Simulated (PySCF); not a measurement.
CH5GaN (SMILES [CH3][Ga][NH2]), doublet, at a GFN2-xTB geometry (such geometries of metal compounds can be far from the true shape) (the spin is typed, not shown lowest).

Here is a job for PySCF.
```python
from pyscf import gto, scf, dft

mol = gto.M(
    atom='''
Ga    0.228562    0.181077    0.336952
C    -0.653182    1.146628   -1.397479
H    -1.719826    0.928237   -1.398145
H    -0.188575    0.715344   -2.281931
H    -0.492708    2.222605   -1.376019
N    -0.033236   -1.703824    0.280737
H    -0.967873   -2.073789    0.131070
H     0.435315   -2.358791    0.899219
''',
    basis='6-31g',
    charge=0,
    spin=1,
    verbose=4,
)

mf = dft.UKS(mol)
mf.xc = 'b3lyp'
mf.kernel()
mf.analyze()
```

What does this run give for the number of basis functions, dipole moment, total energy, HOMO energy, nuclear repulsion energy, <S^2>?


| Item | Value |
|---|---|
| number of basis functions | 55 |
| dipole moment | 1.12 D |
| total energy | -2020.3868 Eh |
| HOMO energy | -4.95 eV |
| nuclear repulsion energy | 165.5626 Eh |
| <S^2> | 0.754 |

These values belong to the state on which the SCF converged, which isn't shown to be the lowest.
